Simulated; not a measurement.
Reactions of H₆N₂Si (`N[SiH2]N`).

Program: an electronic-structure code. Geometries: PBE0-D4/def2-TZVP. ΔE: electronic, gas phase. CCSD(T)/CBS is the MP2 limit (def2-TZVPP, def2-QZVPP) plus CCSD(T) − MP2 in def2-TZVPP, frozen cores. Small cases extrapolate CCSD(T) itself. Open shells (•) are unrestricted, without spin–orbit coupling. def2 core potentials past Kr. Bonds to Ge, I, In are less sure, by a few kJ/mol each and by 10 to 20 or more in all where they break to atoms, as the def2 sets lack core-valence functions. Scalar relativity is left out up to krypton. One conformer a species, not always the lowest. Close contacts that the SMILES don't draw, and that count in the energies: S···Al 2.50 Å in `N[SiH2][AlH][SiH2]S`; In···N 2.39 Å in `N[SiH2][NH][InH2]`.

Question: Order these by ΔE at CCSD(T)/CBS, lowest first. (An estimate is asked.)
A. `N[SiH2]N` + `N[SiH2][CH2][GeH2][NH2]` → `N[SiH2][GeH2][NH2]` + `NC[SiH2]N`
B. `N[SiH2]N` + `C[O][AlH][SiH2]S` → `N[SiH2][AlH][SiH2]S` + `CON`
C. `N[SiH2]N` + `CO[SiH2][S][GeH3]` → `N[SiH2][S][GeH3]` + `CO[SiH2]N`
D. `N[SiH2]N` + `C[NH][InH2]` → `N[SiH2][NH][InH2]` + CH₃NH₂
E. `N[SiH2]N` + `C[SiH](N)S` → `C[SiH](N)[SiH2]N` + `NS`
F. `N[SiH2]N` + `C=N` → `C=N[SiH2]N` + NH₃
G. `N[SiH2]N` + H• → `[NH][SiH2]N`• + H₂
H. `N[SiH2]N` + `[OH][AlH][I]` → `N[SiH2]I` + `[NH2][AlH][OH]`

Answer: D (-0.40 eV), C (-0.05 eV), F (+0.15 eV), H (+0.30 eV), G (+0.43 eV), A (+1.65 eV), E (+2.60 eV), B (+4.27 eV).

Largest T1 diagnostic: 0.016, for `C[NH][InH2]`.

Extrapolated directly: `N[SiH2]N` + H• → `[NH][SiH2]N`• + H₂.

Wall-clock times of runs on species here (2 to 15 atoms): PBE0-D4/def2-TZVPP single point (24 runs), 0.05 to 11 s each on 2 to 4 threads, plus one NVIDIA H100 GPU for 3 of the runs; PBE0-D4/def2-TZVP vibrational analysis (17 runs), 0.15 s to 6.4 min each on 2 to 4 threads. They ran on various AMD EPYC, Arm Neoverse and Intel Xeon processors (where recorded). Some hosts and some GPUs were shared, and the program was a development build.
